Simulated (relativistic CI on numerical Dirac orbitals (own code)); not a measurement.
## Radial parameters of Ds LIII

Method of calculation: Dirac-Coulomb-Breit CI, orbitals from a KLI potential per configuration, QED by a radiative potential, unscaled Slater integrals (own radial code, finite nucleus).

Slater integrals F^k, G^k are unscaled and averaged over j, outside the closed core [Ar] 3d10; ζ comes from projecting the Hamiltonian with its Breit term on Σ l·s of the shell.

- 4s2 4p6 4d10 4f12: F^2(4f,4f) = 432660, F^4(4f,4f) = 283170, F^6(4f,4f) = 207460, ζ(4f) = 80264 cm⁻¹; <r>(4f) = 0.2447, <r^2>(4f) = 0.0682 (bohr units).
- 4s2 4p6 4d9 4f13: ζ(4d) = 382490, F^2(4d,4f) = 382820, F^4(4d,4f) = 248240, G^1(4d,4f) = 388660, G^3(4d,4f) = 268500, G^5(4d,4f) = 197390, ζ(4f) = 79836 cm⁻¹; <r>(4d) = 0.2621, <r^2>(4d) = 0.07878, <r>(4f) = 0.2449, <r^2>(4f) = 0.06834 (bohr units).
- 4s2 4p6 4d10 4f11 5s: F^2(4f,4f) = 434980, F^4(4f,4f) = 284780, F^6(4f,4f) = 208670, ζ(4f) = 81248, G^3(4f,5s) = 63248 cm⁻¹; <r>(4f) = 0.2436, <r^2>(4f) = 0.06756, <r>(5s) = 0.4228, <r^2>(5s) = 0.2 (bohr units).

Averages of the first 10 configurations, taken without configuration mixing, which lowers the lowest level and can move excited configurations by several eV; other configurations of the list can lie among them:

| Configuration | Parity | States | Average energy above the lowest level (eV) |
| --- | --- | --- | --- |
| 4s2 4p6 4d10 4f12 | even | 91 | 34.4 |
| 4s2 4p6 4d9 4f13 | odd | 140 | 571.1 |
| 4s2 4p6 4d10 4f11 5s | odd | 728 | 484.0 |
| 4s2 4p6 4d8 4f14 | even | 45 | 1111.9 |
| 4s2 4p6 4d10 4f10 5s2 | even | 1001 | 950.9 |
| 4s2 4p5 4d10 4f13 | even | 84 | 1242.0 |
| 4s2 4p6 4d10 4f11 5p | even | 2184 | 769.1 |
| 4s2 4p6 4d10 4f10 5s 5p | odd | 12012 | 1231.4 |
| 4s2 4p6 4d9 4f12 5s | even | 1820 | 1016.4 |
| 4s2 4p4 4d10 4f14 | even | 15 | 2450.9 |

Timing: the calculation behind this took 1.8 s (wall time) on one thread (processor not recorded).
